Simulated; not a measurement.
Gas-phase electronic energies from the program, PBE0-D4/def2-TZVP geometries. CCSD(T)/CBS is the MP2 limit (def2-TZVPP, def2-QZVPP) plus CCSD(T) − MP2 in def2-TZVPP, frozen cores. This one scheme is used for every species. Functionals use def2-TZVPP. Elements past krypton have def2 core potentials. For Br, I outer-core shells are correlated without core-valence functions, which leaves a few kJ/mol of doubt a bond. Scalar relativity is left out up to krypton.

`C[Si]1(Br)C=N1` + HI → `Br[Si]1(I)C=N1` + CH₄  (ligand exchange at the Si–C bond)

`C[Si]1(Br)C=N1`:

Z-matrix (Å, degrees):
```
C
Si 1 1.847
H 1 1.092 2 110.0
H 1 1.091 2 110.8 3 119.6
H 1 1.092 2 109.4 3 -119.9
Br 2 2.206 1 111.1 3 -58.3
C 2 1.764 1 126.8 3 136.6
N 2 1.771 1 121.1 3 85.0
H 7 1.092 2 162.9 1 84.9
```

HI:

Z-matrix (Å, degrees):
```
I
H 1 1.610
```

`Br[Si]1(I)C=N1`:

Cartesian coordinates in Å:
```
Br -0.932 -2.364 0.270
Si -0.328 -0.339 -0.299
I -1.489 0.415 -2.257
C 0.571 0.722 0.777
N 1.356 0.134 -0.058
H 0.822 1.432 1.567
```

CH₄:

Cartesian coordinates in Å:
```
C 0.000 0.000 0.000
H 0.225 1.066 -0.003
H -0.524 -0.258 0.920
H 0.928 -0.567 -0.060
H -0.629 -0.241 -0.857
```

| level | ΔE (kJ/mol) | difference from CCSD(T)/CBS |
| --- | --- | --- |
| LDA (SPW92) | -65.0 | 10.8 |
| r2SCAN0-D4 | -73.5 | 2.3 |
| ωB97X-V | -67.8 | 8.0 |
| B2PLYP | -71.8 | 4.0 |
| revPBE | -74.3 | 1.5 |
| BLYP | -69.2 | 6.6 |
| r2SCAN0 | -73.0 | 2.8 |
| RPA@PBE/def2-TZVPP | -64.7 | 11.1 |
| HF/def2-TZVPP | -66.6 | 9.2 |
| MP2/def2-TZVPP | -78.4 | -2.6 |
| CCSD(T)/CBS | -75.8 | 0 |

Largest T1 diagnostic among the species: 0.011.

At CCSD(T), def2-SVP lies +11.3 kJ/mol from the extrapolated value and def2-TZVPP +8.4 kJ/mol. Leaving LDA and LC-ωPBE aside and taking each functional with its dispersion term where it has one, the values, not all of them listed here, spread over 9.9 kJ/mol, from revPBE-D4 to CAM-B3LYP-D4. LDA lies +7.6 kJ/mol from PBE without D4. The D4 term adds −4.8 kJ/mol with B3LYP and −2.4 kJ/mol with PBE0; it sums over pairs of atoms, weighted by their polarisabilities, and B3LYP, whose exchange is more repulsive, gets the larger term.

CCSD(T)/CBS has its own doubt, a few kJ/mol and more with outer-core shells, so smaller differences from it don't rank the levels.

B3LYP here is the variant with VWN-RPA as its local correlation; programs differ in this.

Wall times of runs on species here (2 to 9 atoms): revPBE-D4/def2-TZVPP single point (4 runs), 0.25 to 3 s each on 2 to 4 threads; CAM-B3LYP-D4/def2-TZVPP single point (4 runs), 0.35 to 5.5 s each on 2 to 4 threads; r2SCAN0-D4/def2-TZVPP single point (4 runs), 0.5 to 8 s each on 2 to 4 threads; CCSD(T)/def2-QZVPP single point (2 runs), 2.6 to 4.8 s each on 2 threads; PBE0-D4/def2-TZVP relaxation (4 runs), 0.85 to 48 s each on 2 to 4 threads; CCSD(T)/def2-TZVPP single point (4 runs), 0.55 s to 3.3 min each on 2 to 4 threads. The processor was Arm Neoverse V1 (where recorded). Some hosts were shared, so the times are rough. The program was a development build.
